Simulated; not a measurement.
Values are calculated unless marked as measured or tabulated.
Orbital eigenvalues (eV) of the neptunium ion Np53+, [Kr] 4d4, at several levels of relativity; Dirac values are averaged over j with weights 2j + 1. Spin-unpolarised spherical Kohn-Sham, PBE, point nucleus unless stated (finite: rms radius 5.7436 fm), a radial shooting solver on a logarithmic mesh with Libxc functionals. A level marked "c x" has the speed of light scaled by that factor and shares open shells by 2j + 1; other Dirac levels either fill j = l - 1/2 first or share by 2j + 1.

shell       non-rel.  Dirac, low j first  Dirac, c x 5  Dirac, c x 10  change of magnitude, last against first (%)
1s           -105510             -121740       -106000        -105630                                        +0.12
2s            -20621              -25099        -20753         -20654                                        +0.16
2p            -20051              -21608        -20100         -20063                                        +0.06
3s           -7167.9             -8360.5       -7204.1        -7176.9                                        +0.13
3p           -6898.9             -7370.6       -6914.5        -6902.7                                        +0.06
3d           -6404.7             -6398.7       -6405.1        -6404.8                                        0.00
4s           -3437.1             -3851.9       -3450.1        -3440.4                                        +0.09
4p           -3313.3             -3486.8       -3319.3        -3314.8                                        +0.04
4d           -3093.0             -3108.2       -3093.8        -3093.2                                        +0.01
5s (empty)   -2014.3             -2201.0       -2020.3        -2015.8                                        +0.07
5p (empty)   -1952.6             -2034.9       -1955.5        -1953.3                                        +0.04

Timing: 4 timed runs behind this took 0.08 to 0.11 s of wall time each, on one thread (processor not recorded).
